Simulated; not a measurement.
Start from `FC1=[CH][SnH2][CH2]1` and change one atom or group to get `C1=[CH][SnH2][CH2]1`.

PBE0-D4/def2-TZVP geometries, multiplicity 1.

Elements past krypton have def2 core potentials.

| property | `FC1=[CH][SnH2][CH2]1` |
| --- | --- |
| HOMO energy (ωB97M-V/def2-TZVPP) / eV | -9.58 |
| HOMO energy (PBE0/def2-TZVPP) / eV | -7.39 |
| LUMO energy (ωB97M-V/def2-TZVPP) / eV | 0.99 |
| LUMO energy (PBE0/def2-TZVPP) / eV | -0.42 |
| HOMO–LUMO gap (B3LYP/def2-TZVPP) / eV | 6.50 |
| size of the dipole moment (B3LYP/def2-TZVPP) / D | 1.66 |

(1) Give the same properties after the change, and the shifts. (Estimate.)

## Answers

(1) Computed: 
```csv
property,`C1=[CH][SnH2][CH2]1`,shift
HOMO energy (ωB97M-V/def2-TZVPP) / eV,-9.69,-0.11
HOMO energy (PBE0/def2-TZVPP) / eV,-7.48,-0.09
LUMO energy (ωB97M-V/def2-TZVPP) / eV,1.07,0.08
LUMO energy (PBE0/def2-TZVPP) / eV,-0.35,0.07
HOMO–LUMO gap (B3LYP/def2-TZVPP) / eV,6.67,0.17
size of the dipole moment (B3LYP/def2-TZVPP) / D,0.36,-1.30
```

With PBE0 the HOMO falls by 0.09 eV and the LUMO rises by 0.07 eV, so the gap widens by about 0.16 eV. PBE moves the HOMO by -0.19 eV and ωB97M-V by -0.11 eV. Dipoles are sizes alone; their direction can turn.

B3LYP here is the variant with VWN-RPA as its local correlation; programs differ in this.

Positive LUMOs are unbound, so they and the gaps depend on the basis.

Wall times of runs on species here (10 atoms): PBE0-D4/def2-TZVPP single point (2 runs), 2.2 to 2.7 s each; wB97M-V/def2-TZVPP single point (2 runs), 8.5 to 11 s each; PBE0-D4/def2-TZVP relaxation (2 runs), 15 to 20 s each. They ran on 4 threads of Arm Neoverse V2. The hosts were shared, so the times are rough. The program was a development build.
